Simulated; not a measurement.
# A geometry optimisation of CFMgO with r2SCAN-D4/def2-SVP

The starting geometry of this gas-phase doublet was optimised with GFN2-xTB.

```yaml
atoms:
  - { symbol: C, position_ang: [1.4938, 0.7392, 0.8883] }
  - { symbol: F, position_ang: [0.1088, -0.1862, -1.5152] }
  - { symbol: Mg, position_ang: [-0.4974, -1.1993, -0.2222] }
  - { symbol: O, position_ang: [0.8150, -0.1049, 1.2174] }
```

Where would you expect an optimisation with r2SCAN-D4/def2-SVP to take it?

It loosens into FMg + CO, which stay close as a complex. Contacts that open: Mg3–O4 (2.23 → 2.83 Å).

The energy falls by 0.15 eV over 9 steps:

```
step  E − E(last) (eV)
   1             0.152
   2             0.080
   3             0.023
   4             0.004
   5             0.001
   6             0.000
   7             0.000
   8             0.000
   9             0.000
```

Final geometry (Å):

| atom | x (Å) | y (Å) | z (Å) |
| --- | --- | --- | --- |
| C | 1.6791 | 0.8909 | 1.1025 |
| F | 0.0402 | -0.2553 | -1.5446 |
| Mg | -0.7515 | -1.4212 | -0.4620 |
| O | 0.9524 | 0.0343 | 1.2724 |

No frequencies were run, so the end isn't proven a minimum. Open shells are spin-unrestricted. Run with an electronic-structure code, 22 s on 1 thread of Intel(R) Xeon(R) 6975P-C (Granite Rapids), on a shared host.
